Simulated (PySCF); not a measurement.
PySCF input for Al(H)2(OH)(HOMe) (CH₇AlO₂), SMILES CO.[OH][AlH2] (of its parts, which are bonded in the computed structure), neutral, multiplicity 1, B3LYP-D3(BJ)/def2-SVP. Geometry: B3LYP-D3(BJ)/def2-SVP. The structure was generated by enumeration; whether it is a known compound was not checked.

```python
import numpy as np
from pyscf import gto, scf, dft, df
from pyscf.hessian import thermo

mol = gto.M(
    atom='''
    Al   -1.08035112   -0.00652677   -0.43272905
    H    -2.24432155   -0.34289699    0.60638934
    H    -1.11549539   -0.65975697   -1.89074157
    O    -0.32635027    1.55679521   -0.26502616
    H    -0.75294887    2.28347131    0.19701473
    C     1.67681938   -0.44771338    0.80310940
    O     0.51429681   -1.03570771    0.18864164
    H     1.93515387   -0.99780399    1.72003028
    H     1.40201272    0.59063288    1.02066695
    H     2.52208971   -0.45240696    0.09937188
    H     0.73358535   -1.81881096   -0.33483412
    ''',
    basis='def2-SVP',
    charge=0,
    spin=0,
    max_memory=1600,
    verbose=3,
)
mf = dft.RKS(mol, xc='b3lyp').density_fit(auxbasis='def2-universal-jkfit')
mf.disp = 'd3bj'
mf.grids.level = 3
mf.conv_tol = 1e-11
mf.max_cycle = 100
mf.kernel()

# [left out here: the lines that compute and print the analytic Hessian (its translational invariance restored by hand, since the grid's response is missing), thermochemistry and intensities]
```

It prints:

```
[...]
Mode                                 6                   7                   8
Irrep
Freq [cm^-1]                      400.5174            482.7342            552.6494
Reduced mass [au]                   3.5498              1.0594              1.2199
Force const [Dyne/A]                0.3355              0.1455              0.2195
Char temp [K]                     576.2553            694.5471            795.1395
Normal mode                   x     y     z       x     y     z       x     y     z
       0  Al                 0.07 -0.06  0.03   -0.00  0.00 -0.01   -0.00  0.01  0.06
       1   H                -0.02  0.01 -0.05   -0.22  0.62 -0.04   -0.41  0.05 -0.39
       2   H                 0.14 -0.15  0.06   -0.04 -0.44  0.19    0.47 -0.06  0.06
       3   O                 0.01 -0.02 -0.01    0.02  0.02  0.02   -0.03 -0.00 -0.02
       4   H                 0.05 -0.14  0.23   -0.41 -0.28  0.13    0.32  0.21 -0.05
       5   C                -0.04 -0.01 -0.02    0.00  0.00 -0.00   -0.02  0.00 -0.01
       6   O                -0.10  0.14 -0.02    0.03 -0.02 -0.02    0.03 -0.01 -0.06
       7   H                -0.09 -0.09 -0.06    0.01  0.01  0.00   -0.03  0.02  0.00
       8   H                 0.08  0.01  0.03   -0.04 -0.00 -0.01   -0.09 -0.02 -0.01
       9   H                -0.06 -0.08 -0.05    0.01  0.03  0.01    0.01  0.07  0.03
      10   H                -0.19  0.16 -0.10    0.01 -0.08  0.06   -0.06 -0.21  0.20
Mode                                 9                  10                  11
Irrep
Freq [cm^-1]                      656.4567            735.8236            776.9668
Reduced mass [au]                   1.2980              1.4697              1.6045
Force const [Dyne/A]                0.3296              0.4688              0.5707
Char temp [K]                     944.4950           1058.6864           1117.8823
Normal mode                   x     y     z       x     y     z       x     y     z
       0  Al                -0.03 -0.02  0.05    0.05  0.01  0.01   -0.00  0.07  0.01
       1   H                -0.22 -0.19 -0.23   -0.19  0.50 -0.09    0.28  0.04  0.31
       2   H                 0.10  0.46 -0.17   -0.30  0.49 -0.18    0.58  0.05  0.00
       3   O                 0.07  0.03 -0.05   -0.07 -0.10 -0.01   -0.03 -0.12 -0.01
       4   H                -0.50 -0.34  0.03    0.08  0.01 -0.06   -0.20 -0.21 -0.03
       5   C                 0.01  0.00  0.01    0.02  0.01  0.01   -0.02 -0.01 -0.01
       6   O                 0.00  0.00 -0.01   -0.01  0.00  0.00    0.01  0.01 -0.00
       7   H                 0.00 -0.02 -0.00    0.00 -0.02 -0.00   -0.01  0.02  0.00
       8   H                 0.01  0.00  0.01    0.03  0.01  0.02   -0.01 -0.01 -0.01
       9   H                 0.01  0.00  0.00    0.00 -0.01 -0.01   -0.00  0.01  0.01
      10   H                 0.01 -0.01  0.01    0.03  0.03 -0.02   -0.02 -0.03  0.04
Mode                                12                  13                  14
Irrep
Freq [cm^-1]                      829.7893           1034.5140           1107.3831
Reduced mass [au]                   1.5542              4.5045              1.1940
Force const [Dyne/A]                0.6305              2.8403              0.8627
Char temp [K]                    1193.8821           1488.4353           1593.2778
Normal mode                   x     y     z       x     y     z       x     y     z
       0  Al                 0.04  0.09  0.02   -0.00  0.01  0.00   -0.00 -0.01 -0.01
       1   H                -0.13 -0.45 -0.34    0.03 -0.05  0.03    0.01  0.03  0.01
       2   H                -0.37 -0.29  0.18    0.07 -0.05  0.01   -0.05  0.06 -0.03
       3   O                -0.02 -0.08 -0.02   -0.00 -0.01 -0.00    0.00  0.00  0.00
       4   H                -0.11 -0.17  0.03    0.00 -0.01  0.01   -0.01 -0.00  0.00
       5   C                -0.01  0.00 -0.01    0.16  0.08  0.08    0.01 -0.07 -0.04
       6   O                 0.01 -0.01  0.00   -0.12 -0.06 -0.07    0.05  0.04  0.04
       7   H                -0.01  0.03  0.01    0.06  0.05  0.08   -0.05  0.21  0.15
       8   H                -0.01 -0.00 -0.00   -0.03  0.03  0.04   -0.46 -0.16 -0.17
       9   H                 0.01  0.02  0.01    0.17  0.12  0.09    0.18  0.32  0.16
      10   H                -0.03  0.00 -0.03   -0.26 -0.10 -0.08   -0.53  0.03 -0.20
Mode                                15                  16                  17
Irrep
Freq [cm^-1]                     1172.0498           1346.7630           1447.1282
Reduced mass [au]                   1.2555              1.3059              1.0802
Force const [Dyne/A]                1.0162              1.3956              1.3328
Char temp [K]                    1686.3187           1937.6921           2082.0952
Normal mode                   x     y     z       x     y     z       x     y     z
       0  Al                 0.00  0.00 -0.00   -0.00 -0.00 -0.00    0.00 -0.00 -0.00
       1   H                 0.00 -0.01  0.00    0.01  0.01  0.01   -0.01  0.02  0.00
       2   H                -0.01  0.00 -0.00   -0.02  0.02 -0.02   -0.01  0.01 -0.01
       3   O                -0.00 -0.00 -0.00    0.00  0.00  0.00    0.00  0.00  0.00
       4   H                -0.00 -0.00 -0.00    0.00 -0.00  0.00    0.00  0.00  0.00
       5   C                -0.01 -0.06  0.10   -0.06  0.08  0.04   -0.05 -0.03 -0.05
       6   O                 0.00  0.02 -0.05    0.08 -0.03  0.00   -0.00 -0.02 -0.01
       7   H                 0.56  0.30  0.16    0.11 -0.20 -0.18    0.09  0.52  0.26
       8   H                -0.06  0.02 -0.30    0.20  0.14  0.09    0.54  0.01  0.46
       9   H                -0.38 -0.03 -0.33   -0.12 -0.32 -0.03    0.05  0.22  0.08
      10   H                -0.01  0.01 -0.02   -0.65 -0.10 -0.21   -0.12 -0.03 -0.04
Mode                                18                  19                  20
Irrep
Freq [cm^-1]                     1478.4992           1482.9742           1870.2309
Reduced mass [au]                   1.0717              1.0462              1.0582
Force const [Dyne/A]                1.3802              1.3557              2.1807
Char temp [K]                    2127.2312           2133.6697           2690.8459
Normal mode                   x     y     z       x     y     z       x     y     z
       0  Al                -0.00  0.00 -0.00    0.00  0.00  0.00    0.01 -0.01 -0.04
       1   H                -0.00 -0.01  0.01   -0.00 -0.00 -0.00   -0.42 -0.13  0.36
       2   H                 0.00 -0.01 -0.01    0.00  0.00  0.00    0.03  0.31  0.72
       3   O                -0.00 -0.00 -0.00    0.00  0.00 -0.00    0.00  0.00 -0.00
       4   H                 0.00 -0.00  0.00    0.00 -0.00  0.00   -0.00  0.00 -0.01
       5   C                 0.06  0.00  0.02    0.03  0.03 -0.04    0.00  0.00  0.00
       6   O                 0.03 -0.01  0.00   -0.00  0.01 -0.01   -0.00 -0.00 -0.00
       7   H                -0.63  0.03  0.21    0.10  0.26  0.10   -0.00 -0.00 -0.00
       8   H                 0.01 -0.03  0.11   -0.47 -0.22  0.50    0.00  0.00  0.00
       9   H                -0.42  0.11 -0.53   -0.01 -0.58 -0.06   -0.00  0.00 -0.00
      10   H                -0.10 -0.02 -0.04    0.05  0.02  0.01   -0.01  0.00 -0.01
Mode                                21                  22                  23
Irrep
Freq [cm^-1]                     1888.9339           3046.0113           3140.7959
Reduced mass [au]                   1.0250              1.0319              1.1107
Force const [Dyne/A]                2.1548              5.6412              6.4556
Char temp [K]                    2717.7553           4382.5320           4518.9060
Normal mode                   x     y     z       x     y     z       x     y     z
       0  Al                -0.02 -0.01 -0.00    0.00 -0.00  0.00    0.00  0.00 -0.00
       1   H                 0.58  0.16 -0.52   -0.00  0.00  0.00   -0.00 -0.00  0.00
       2   H                 0.01  0.23  0.54   -0.00  0.00 -0.00   -0.00 -0.00  0.00
       3   O                -0.00 -0.00  0.00    0.00 -0.00 -0.00   -0.00 -0.00  0.00
       4   H                -0.00 -0.00 -0.00    0.00  0.00  0.00   -0.00  0.00 -0.00
       5   C                 0.00  0.00  0.00   -0.04 -0.00 -0.02    0.03  0.02 -0.08
       6   O                -0.00 -0.00 -0.00   -0.00 -0.00 -0.00   -0.00  0.00  0.00
       7   H                -0.01 -0.00  0.00    0.14 -0.33  0.55    0.15 -0.33  0.53
       8   H                 0.00  0.00  0.01   -0.10  0.38  0.08   -0.00  0.03 -0.01
       9   H                -0.00 -0.00 -0.01    0.47 -0.00 -0.40   -0.53  0.02  0.45
      10   H                -0.01 -0.00 -0.00   -0.00 -0.00 -0.00    0.00 -0.00 -0.00
Mode                                24                  25                  26
Irrep
Freq [cm^-1]                     3188.3066           3825.1584           3920.4573
Reduced mass [au]                   1.1064              1.0674              1.0677
Force const [Dyne/A]                6.6265              9.2021              9.6685
Char temp [K]                    4587.2633           5503.5513           5640.6651
Normal mode                   x     y     z       x     y     z       x     y     z
       0  Al                 0.00 -0.00  0.00    0.00 -0.00 -0.00    0.00  0.00 -0.00
       1   H                 0.00  0.00 -0.00   -0.00  0.00 -0.00    0.00  0.00 -0.00
       2   H                -0.00  0.00  0.00   -0.00 -0.00 -0.00   -0.00  0.00  0.00
       3   O                -0.00  0.00  0.00   -0.00  0.00  0.00    0.03 -0.05 -0.03
       4   H                -0.00 -0.00 -0.00    0.00 -0.00 -0.00   -0.42  0.74  0.46
       5   C                -0.04  0.08  0.01    0.00 -0.00 -0.00   -0.00  0.00  0.00
       6   O                 0.00 -0.00 -0.00    0.01 -0.05 -0.03   -0.00 -0.00 -0.00
       7   H                 0.06 -0.15  0.25    0.00 -0.00  0.00   -0.00  0.00 -0.00
       8   H                 0.22 -0.82 -0.18   -0.00  0.01  0.00    0.00 -0.00  0.00
       9   H                 0.17  0.00 -0.16    0.00  0.00  0.00   -0.00  0.00 -0.00
      10   H                -0.01  0.01 -0.00   -0.22  0.78  0.52   -0.00  0.00  0.00
temperature 298.1500 [K]
pressure 101325.00 [Pa]
Rotational constants [GHz] 8.84520 3.84299 2.87201
Symmetry number 1
Zero-point energy (ZPE) 0.08099 [Eh]   212643.109 [J/mol]
                           tot       elec      trans        rot        vib
Entropy [J/mol/K]       347.748      0.000    163.089    107.117     77.542
Cv [J/mol/K]            104.632      0.000     12.472     12.472     79.688
Cp [J/mol/K]            112.946      0.000     20.786     12.472     79.688
Internal energy [J/mol]                      3718.434   3718.434 225056.539
Internal energy [Eh]   -434.96916  -435.05771
Enthalpy [J/mol]                             6197.391   3718.434 225056.539
Enthalpy [Eh]          -434.96822
Gibbs free energy [J/mol]                  -42427.530 -28218.599 201937.422
Gibbs free energy [Eh] -435.00771
mode   freq/cm-1   IR/(km/mol)
   1       56.84         6.425
   2      107.16        18.247
   3      167.62        33.786
   4      237.36        18.468
   5      269.13       100.667
   6      328.89        21.683
   7      400.52        39.931
   8      482.73        51.767
   9      552.65       106.666
  10      656.46       213.574
  11      735.82       246.501
  12      776.97       210.309
  13      829.79       245.826
  14     1034.51        63.917
  15     1107.38        92.511
  16     1172.05         0.447
  17     1346.76        40.490
  18     1447.13         2.123
  19     1478.50         6.871
  20     1482.97         6.576
  21     1870.23       372.027
  22     1888.93       138.232
  23     3046.01        41.938
  24     3140.80        18.134
  25     3188.31         1.674
  26     3825.16       111.236
  27     3920.46        60.199
max |gradient| / (hartree/bohr): 7.315764981565004e-05
APT charges: [ 1.4555 -0.4314 -0.4392 -0.8809  0.2724  0.4224 -0.7451 -0.0264  0.0893
 -0.0162  0.2997]
```

The run converged.

Cost: about 2.5 core-minutes (a rough figure).
